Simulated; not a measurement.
`CC(F)F` + `OC(F)(F)F` → `FC(F)OC(F)(F)F` + CH₄  (substitution at a C–C bond)

Isolated molecules relaxed with PBE0-D4/def2-TZVP; ΔE leaves out vibrations. CCSD(T)/CBS is the MP2 limit (def2-TZVPP, def2-QZVPP) plus CCSD(T) − MP2 in def2-TZVPP, frozen cores. This one scheme is used for every species. Functionals use def2-TZVPP. B3LYP here is the variant with VWN-RPA as its local correlation; programs differ in this. Each species was taken in one conformer, which may not be the lowest.

```json
{"level": "PBE0-D4", "ΔE (kJ/mol)": "29.9", "difference from CCSD(T)/CBS": "-3.1"}
{"level": "B3LYP-D4", "ΔE (kJ/mol)": "27.9", "difference from CCSD(T)/CBS": "-5.1"}
{"level": "ωB97X-V", "ΔE (kJ/mol)": "26.2", "difference from CCSD(T)/CBS": "-6.8"}
{"level": "PBE", "ΔE (kJ/mol)": "31.6", "difference from CCSD(T)/CBS": "-1.4"}
{"level": "r2SCAN", "ΔE (kJ/mol)": "24.8", "difference from CCSD(T)/CBS": "-8.2"}
{"level": "SCS-MP2/def2-TZVPP", "ΔE (kJ/mol)": "30.9", "difference from CCSD(T)/CBS": "-2.1"}
{"level": "CCSD/def2-TZVPP", "ΔE (kJ/mol)": "29.8", "difference from CCSD(T)/CBS": "-3.2"}
{"level": "HF/def2-QZVPP", "ΔE (kJ/mol)": "27.9", "difference from CCSD(T)/CBS": "-5.1"}
{"level": "SCS-MP2/def2-QZVPP", "ΔE (kJ/mol)": "33.9", "difference from CCSD(T)/CBS": "0.9"}
{"level": "MP2/CBS(def2)", "ΔE (kJ/mol)": "36.2", "difference from CCSD(T)/CBS": "3.2"}
{"level": "CCSD(T)/CBS", "ΔE (kJ/mol)": "33.0", "difference from CCSD(T)/CBS": "0"}
```

Largest T1 diagnostic among the species: 0.012.

The D4 term adds −4.1 kJ/mol with B3LYP and −2.4 kJ/mol with PBE0; it sums over pairs of atoms, weighted by their polarisabilities, and B3LYP, whose exchange is more repulsive, gets the larger term.

CCSD(T)/CBS has its own doubt, a few kJ/mol and more with outer-core shells, so smaller differences from it don't rank the levels.

Wall times of runs on species here (5 to 9 atoms): PBE0-D4/def2-TZVPP single point (4 runs), 0.25 to 8 s each on 2 threads; CCSD(T)/def2-QZVPP single point, 4.8 s on 2 threads; PBE0-D4/def2-TZVP relaxation (4 runs), 0.85 to 23 s each on 2 threads, plus one NVIDIA H100 GPU for one of the runs; PBE0-D4/def2-TZVP vibrational analysis (3 runs), 1.7 to 87 s each on 2 threads. The processor was AMD EPYC 7R13 (where recorded). Some hosts and some GPUs were shared, so the times are rough. The program was a development build.
